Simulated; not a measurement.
Reactions of CH₉AlSi₂ (`[AlH2][SiH2]C[SiH3]`).

Isolated molecules relaxed with PBE0-D4/def2-TZVP; ΔE leaves out vibrations. CCSD(T)/CBS is the MP2 limit (def2-TZVPP, def2-QZVPP) plus CCSD(T) − MP2 in def2-TZVPP, frozen cores. This one scheme is used for every species. Each species was taken in one conformer, which may not be the lowest. Close contacts that the SMILES don't draw, and that count in the energies: S···Al 2.52 Å in `[AlH2][SiH2]CS[SiH3]`.

Problem. Order these by ΔE at CCSD(T)/CBS, lowest first. (Best estimate.)
A. `[AlH2][SiH2]C[SiH3]` + H–F → `F[SiH2]C[SiH3]` + `[AlH3]`
B. `[AlH2][SiH2]C[SiH3]` + CH₃NH₂ → `CN[SiH2][AlH2]` + `C[SiH3]`
C. `[AlH2][SiH2]C[SiH3]` → `[AlH2][CH2][SiH3]` + `[SiH2]`
D. `[AlH2][SiH2]C[SiH3]` + HCl → `[AlH2][SiH2]Cl` + `C[SiH3]`
E. `[AlH2][SiH2]C[SiH3]` + `C1[SiH2][SiH2]1` → `[SiH3]CC1[SiH2][SiH2]1` + `[AlH2][SiH3]`
F. `[AlH2][SiH2]C[SiH3]` → `[SiH3][CH2][AlH][SiH3]`
G. `[AlH2][SiH2]C[SiH3]` + HCl → `[SiH3]C[SiH2]Cl` + `[AlH3]`
H. `[AlH2][SiH2]C[SiH3]` + `[SiH3]S` → `[AlH2][SiH2]CS[SiH3]` + SiH₄

Solution. A (-122.4 kJ/mol), G (-89.3 kJ/mol), D (-79.6 kJ/mol), B (-20.7 kJ/mol), F (-3.3 kJ/mol), H (+27.7 kJ/mol), E (+65.3 kJ/mol), C (+236.5 kJ/mol).

Largest T1 diagnostic: 0.014, for `[SiH2]`.

Wall times of runs on species here: PBE0-D4/def2-TZVP vibrational analysis (13 runs), 0.9 s to 3.5 min each. They ran on 2 to 4 threads of various AMD EPYC, Arm Neoverse and Intel Xeon processors (where recorded). Some shared hosts; development build.
